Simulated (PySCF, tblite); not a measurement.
Isomers of C6H10ClFSi, one GFN2-xTB conformer each. Single-point energies are computed at PBE0/pcSseg-1 (PySCF, gas phase, no added dispersion term), electronic only.

Task: Rank them by PBE0/pcSseg-1 energy, lowest first (kcal/mol).
A. `[CH3:1][CH2:2][C@@H:3]1[CH:4]=[C:5]([Cl:6])[CH2:7][Si@H:8]1[F:9]` with C1–C2–C3–C4 -68°
B. `[CH2:1]=[C:2]([F:3])[CH2:4]/[C:5]([Cl:6])=[CH:7]\[CH2:8][SiH3:9]` with C1–C2–C4–C5 -99°, C2–C4–C5–Cl6 82°, C5–C7–C8–Si9 -93°
C. `[CH2:1]=[CH:2][C@:3]1([F:4])[CH2:5][Si@@H:6]([CH2:7][Cl:8])[CH2:9]1` with C1–C2–C3–F4 0°, C5–Si6–C7–Cl8 171°, C2–C3–C5–Si6 -104°, C3–C5–Si6–C7 -127°, C5–Si6–C9–C3 12°, C2–C3–C9–Si6 104°
D. `[CH3:1][CH2:2]/[CH:3]=[C:4]1/[CH2:5][Si@@H:6]([F:7])[C@H:8]1[Cl:9]` with C1–C2–C3–C4 -127°
E. `[F:1][C@@H:2]1[CH2:3][SiH2:4][CH2:5][CH2:6]/[C:7]1=[CH:8]\[Cl:9]` with F1–C2–C3–Si4 -179°, C2–C3–Si4–C5 44°, C3–Si4–C5–C6 -43°, Si4–C5–C6–C7 56°
F. `[F:1][Si:2]1([Cl:3])[CH2:4][CH2:5][CH:6]=[CH:7][CH2:8][CH2:9]1` with F1–Si2–C4–C5 -80°, Si2–C4–C5–C6 -71°, C4–C5–C6–C7 79°, C6–C7–C8–C9 -79°
G. `[CH3:1][CH2:2][C@@H:3]1[CH:4]=[C:5]([Cl:6])[CH2:7][Si@@H:8]1[F:9]` with C1–C2–C3–C4 -67°
H. `[CH2:1]=[C:2]([Cl:3])[C@@H:4]1[CH2:5][C@@H:6]([F:7])[CH2:8][SiH2:9]1` with C1–C2–C4–C5 -124°, C2–C4–C5–C6 -160°, C4–C5–C6–F7 -68°, C5–C6–C8–Si9 -38°, C6–C8–Si9–C4 14°

Result: F (0.0), G (38.7), A (38.8), D (60.7), E (79.6), H (83.2), C (97.1), B (107.4).

As drawn, the lowest has an Si–F bond, which the highest lacks. Neighbours under 2.5 kcal/mol apart (CC[C@@H]1C=C(Cl)C[Si@@H]1F and CC[C@@H]1C=C(Cl)C[Si@H]1F) can change places with a better method, another conformer or zero-point energy. CC[C@@H]1C=C(Cl)C[Si@@H]1F and CC[C@@H]1C=C(Cl)C[Si@H]1F are stereoisomers, 0.1 kcal/mol apart in the conformers taken. GFN2-xTB itself gives, in the same order: 0.0, 18.9, 18.8, 38.2, 56.0, 56.8, 86.6, 75.6. Both levels put the same isomer lowest; measured from each level's own lowest isomer, the values differ by up to 31.8 kcal/mol (C=C(F)C/C(Cl)=C\C[SiH3]: 75.6 against 107.4).

Task: Which frontier levels, dipoles and rotational constants go with these structures?

Result: 
| SMILES | HOMO (eV, PBE0/pcSseg-1) | LUMO (eV) | dipole (D) | A, B, C (MHz) |
| --- | --- | --- | --- | --- |
| F[Si]1(Cl)CCC=CCC1 | -7.41 | 0.10 | 2.43 | 1860, 825.5, 749.5 |
| CC[C@@H]1C=C(Cl)C[Si@@H]1F | -7.15 | 0.02 | 1.68 | 1428, 821.3, 566.5 |
| CC[C@@H]1C=C(Cl)C[Si@H]1F | -7.16 | 0.04 | 1.94 | 1271, 856.9, 551.6 |
| CC/C=C1/C[Si@@H](F)[C@H]1Cl | -7.20 | -0.95 | 3.20 | 1985, 690.8, 555.8 |
| F[C@@H]1C[SiH2]CC/C1=C\Cl | -7.18 | -0.11 | 2.24 | 1644, 810.4, 593.8 |
| C=C(Cl)[C@@H]1C[C@@H](F)C[SiH2]1 | -7.16 | -0.06 | 0.39 | 1990, 749.1, 709.0 |
| C=C[C@]1(F)C[Si@@H](CCl)C1 | -7.65 | -0.09 | 1.48 | 3291, 484.8, 477.2 |
| C=C(F)C/C(Cl)=C\C[SiH3] | -6.93 | -0.38 | 1.16 | 1430, 699.7, 521.4 |

Task: What happens when harmonic zero-point energies from GFN2-xTB frequencies are added?

Result: 
```csv
SMILES,ZPE (kcal/mol),electronic (kcal/mol),with ZPE (kcal/mol)
F[Si]1(Cl)CCC=CCC1,93.3,0.0,0.0
CC[C@@H]1C=C(Cl)C[Si@@H]1F,90.6,38.7,36.1
CC[C@@H]1C=C(Cl)C[Si@H]1F,90.6,38.8,36.1
CC/C=C1/C[Si@@H](F)[C@H]1Cl,89.8,60.7,57.2
F[C@@H]1C[SiH2]CC/C1=C\Cl,89.1,79.6,75.5
C=C(Cl)[C@@H]1C[C@@H](F)C[SiH2]1,88.8,83.2,78.8
C=C[C@]1(F)C[Si@@H](CCl)C1,88.6,97.1,92.5
C=C(F)C/C(Cl)=C\C[SiH3],85.3,107.4,99.5
```

The zero-point energies span 8.0 kcal/mol. The order is unchanged.

Wall times with 19 atoms in the input: PBE0/pcSseg-1 NMR shielding in PySCF (8 runs), 80 s to 1.7 min each. They ran on one thread of Arm Neoverse N1. The times give a sense of scale. The hosts were shared with other jobs, which can slow a run.
